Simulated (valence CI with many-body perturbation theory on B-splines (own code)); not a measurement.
E1 line list for Fl XXXIV

Level of theory: configuration interaction combined with many-body perturbation theory (CI+MBPT): three valence electrons over a frozen Dirac-Fock core [Xe] 4f14 5d10, radial functions for each j: 8 s, 8 p, 9 d, 9 f, 6 g, 3 h, 2 i, with the one-electron correlation potential Σ1, the two-electron term Σ2, the three-electron term Σ3, Breit, model QED; selected CI, second order for the rest, scaled by the run's own slope (own B-spline code, finite nucleus).

The last digits are not significant, and no measured levels were compared; by estimate large intervals hold to a few tenths of a per cent, small ones and those within an open d or f shell to about a per cent. The start configuration was taken from a lighter ion of the sequence.

Lines 101 to 150 of 183 in falling wavelength, among levels below 369720 cm⁻¹, chosen from the strongest by gf and those to the six lowest levels. Wavelengths and rates use the calculated energies. Electric multipoles are in the length gauge, E1 and E2 with the static RPA response of the core. Weak lines are less certain than strong ones. Lines between different terms over intervals too small for the method are left out, as are lines whose strength nearly cancels. Where a level lies close to another of its J and parity, the split of strength between their lines is uncertain. The highest levels of a list are the least certain.

Levels are named by their leading jj configuration (3d3/2^4 stands for four electrons in 3d with j = 3/2), which in mixed levels can hold well under half, so a name can repeat and another be missing. Letters in brackets count levels of one name in rising energy.

```
λ vac (Å)                        Upper                       Lower   A (s⁻¹)  S (a.u.) with core polarisation  S without
    601.2   (5f5/2 5f7/2 6s) J=3/2 [a]   (5f5/2^2 5f7/2) J=3/2 [b]  1.42e+05                         6.11e-05   8.92e-05
    601.1   (5f5/2 5f7/2 6s) J=5/2 [b]   (5f5/2^2 5f7/2) J=3/2 [b]  1.64e+05                         1.06e-04   1.58e-04
    600.6   (5f5/2 5f7/2 6s) J=3/2 [a]       (5f5/2^2 5f7/2) J=1/2  2.61e+04                         1.11e-05   1.65e-05
    599.2   (5f5/2 5f7/2 6s) J=5/2 [a]   (5f5/2^2 5f7/2) J=7/2 [a]  3.75e+05                         2.39e-04   3.56e-04
    598.9   (5f5/2 5f7/2 6s) J=9/2 [a]   (5f5/2^2 5f7/2) J=9/2 [a]  3.14e+01                         3.33e-08   8.57e-08
    598.8   (5f5/2 5f7/2 6s) J=3/2 [a]   (5f5/2^2 5f7/2) J=5/2 [b]  3.57e+05                         1.51e-04   2.23e-04
    598.7   (5f5/2 5f7/2 6s) J=5/2 [b]   (5f5/2^2 5f7/2) J=5/2 [b]  2.09e+05                         1.33e-04   2.00e-04
    596.6           (5f5/2^2 6s) J=5/2             (5f5/2^3) J=3/2  8.10e+05                         5.09e-04   7.64e-04
    593.0  (5f5/2 5f7/2 6s) J=11/2 [b]  (5f5/2^2 5f7/2) J=11/2 [b]  4.84e+05                         5.97e-04   8.83e-04
    592.4   (5f5/2 5f7/2 6s) J=5/2 [a]   (5f5/2^2 5f7/2) J=3/2 [a]  5.96e+04                         3.67e-05   5.41e-05
    590.2   (5f5/2 5f7/2 6s) J=5/2 [a]   (5f5/2^2 5f7/2) J=5/2 [a]  5.88e+04                         3.58e-05   5.16e-05
    588.3           (5f5/2^2 6s) J=7/2             (5f5/2^3) J=9/2  2.63e+04                         2.12e-05   3.14e-05
    588.2   (5f5/2 5f7/2 6s) J=7/2 [a]   (5f5/2^2 5f7/2) J=9/2 [a]  4.69e+04                         3.77e-05   5.69e-05
    583.5      (5f5/2 5f7/2 6s) J=13/2      (5f5/2^2 5f7/2) J=15/2  4.32e+04                         5.93e-05   8.56e-05
    583.3   (5f5/2 5f7/2 6s) J=7/2 [b]   (5f5/2^2 5f7/2) J=7/2 [a]  5.36e+04                         4.20e-05   6.40e-05
    583.2           (5f7/2^2 6s) J=9/2   (5f5/2 5f7/2^2) J=9/2 [a]  2.03e+05                         1.98e-04   2.95e-04
    581.8           (5f7/2^2 6s) J=9/2   (5f5/2^2 5f7/2) J=7/2 [c]  1.79e+04                         1.74e-05   2.51e-05
    574.8   (5f5/2 5f7/2 6s) J=7/2 [b]   (5f5/2^2 5f7/2) J=5/2 [a]  9.19e+04                         6.89e-05   1.03e-04
    564.9          (5f7/2^2 6s) J=11/2  (5f5/2 5f7/2^2) J=11/2 [a]  2.30e+05                         2.45e-04   3.71e-04
    560.6   (5f5/2 5f7/2 6s) J=9/2 [b]   (5f5/2^2 5f7/2) J=9/2 [a]  1.32e+05                         1.15e-04   1.70e-04
    558.5   (5f5/2 5f7/2 6s) J=3/2 [b]   (5f5/2^2 5f7/2) J=3/2 [b]  2.01e+05                         6.92e-05   1.03e-04
    556.6  (5f5/2 5f7/2 6s) J=11/2 [a]  (5f5/2^2 5f7/2) J=11/2 [a]  4.71e+04                         4.81e-05   7.17e-05
    556.4   (5f5/2 5f7/2 6s) J=3/2 [b]   (5f5/2^2 5f7/2) J=5/2 [b]  3.10e+05                         1.05e-04   1.58e-04
    555.2           (5f5/2^2 6s) J=9/2             (5f5/2^3) J=9/2  1.09e+05                         9.18e-05   1.37e-04
    548.4   (5f5/2 5f7/2 6s) J=9/2 [a]  (5f5/2^2 5f7/2) J=11/2 [a]  7.20e+04                         5.87e-05   8.67e-05
    546.4           (5f7/2^2 6s) J=7/2   (5f5/2 5f7/2^2) J=9/2 [a]  3.49e+05                         2.25e-04   3.40e-04
    544.5   (5f5/2 5f7/2 6s) J=7/2 [b]   (5f5/2^2 5f7/2) J=9/2 [a]  3.12e+05                         1.99e-04   2.98e-04
    542.6          (5f7/2^2 6s) J=13/2  (5f5/2 5f7/2^2) J=13/2 [a]  1.07e+05                         1.18e-04   1.77e-04
    538.7      (5f5/2 5f7/2 6s) J=13/2      (5f5/2^2 5f7/2) J=13/2  1.19e+05                         1.29e-04   1.88e-04
    534.2   (5f5/2 5f7/2 6s) J=5/2 [b]   (5f5/2^2 5f7/2) J=7/2 [a]  1.66e+05                         7.49e-05   1.11e-04
    530.3       (5f5/2 5f7/2 6s) J=1/2   (5f5/2^2 5f7/2) J=3/2 [b]  1.42e+06                         2.10e-04   3.15e-04
    529.8       (5f5/2 5f7/2 6s) J=1/2       (5f5/2^2 5f7/2) J=1/2  3.00e+05                         4.40e-05   6.55e-05
    528.9   (5f5/2 5f7/2 6s) J=5/2 [b]   (5f5/2^2 5f7/2) J=3/2 [a]  5.91e+05                         2.59e-04   3.82e-04
    527.2   (5f5/2 5f7/2 6s) J=3/2 [a]   (5f5/2^2 5f7/2) J=5/2 [a]  1.19e+04                         3.44e-06   4.98e-06
    527.1   (5f5/2 5f7/2 6s) J=5/2 [b]   (5f5/2^2 5f7/2) J=5/2 [a]  1.70e+04                         7.39e-06   1.10e-05
    517.6  (5f5/2 5f7/2 6s) J=11/2 [b]      (5f5/2^2 5f7/2) J=13/2  2.51e+05                         2.06e-04   3.11e-04
    516.1   (5f5/2 5f7/2 6s) J=9/2 [b]  (5f5/2^2 5f7/2) J=11/2 [a]  3.69e+03                         2.50e-06   3.80e-06
    507.9          (5f7/2^2 6s) J=11/2  (5f5/2 5f7/2^2) J=13/2 [a]  3.26e+05                         2.53e-04   3.76e-04
    495.6   (5f5/2 5f7/2 6s) J=3/2 [b]   (5f5/2^2 5f7/2) J=3/2 [a]  1.11e+06                         2.67e-04   3.97e-04
    494.0   (5f5/2 5f7/2 6s) J=3/2 [b]   (5f5/2^2 5f7/2) J=5/2 [a]  4.65e+04                         1.11e-05   1.55e-05
    490.5  (5f5/2 5f7/2 6s) J=11/2 [b]   (5f5/2^2 5f7/2) J=9/2 [a]  1.56e+04                         1.09e-05   1.80e-05
    474.2           (5f5/2^2 6s) J=1/2             (5f5/2^3) J=3/2  9.22e+04                         9.70e-06   1.32e-05
    473.2           (5f7/2^2 6s) J=9/2   (5f5/2^2 5f7/2) J=9/2 [b]  2.18e+04                         1.14e-05   1.75e-05
    473.2       (5f5/2 5f7/2 6s) J=1/2   (5f5/2^2 5f7/2) J=3/2 [a]  6.34e+05                         6.63e-05   1.02e-04
    472.4      (5f5/2 5f7/2 6s) J=13/2  (5f5/2^2 5f7/2) J=11/2 [a]  2.43e+04                         1.77e-05   2.74e-05
    472.2   (5f5/2 5f7/2 6s) J=7/2 [a]             (5f5/2^3) J=5/2  3.16e+02                         1.31e-07   1.82e-07
    456.1  (5f5/2 5f7/2 6s) J=11/2 [b]  (5f5/2^2 5f7/2) J=11/2 [a]  2.95e+04                         1.65e-05   2.56e-05
    455.9          (5f7/2^2 6s) J=13/2  (5f5/2^2 5f7/2) J=11/2 [b]  2.00e+05                         1.31e-04   1.99e-04
    452.7   (5f5/2 5f7/2 6s) J=5/2 [a]             (5f5/2^3) J=5/2  1.39e+04                         3.81e-06   6.32e-06
    449.9          (5f7/2^2 6s) J=11/2   (5f5/2^2 5f7/2) J=9/2 [b]  1.16e+05                         6.25e-05   9.77e-05
```

Run time: the calculation behind this took 2.9 min of wall time on one thread of Intel Xeon at 2.3 GHz. The host was shared with other jobs, which can slow a run.
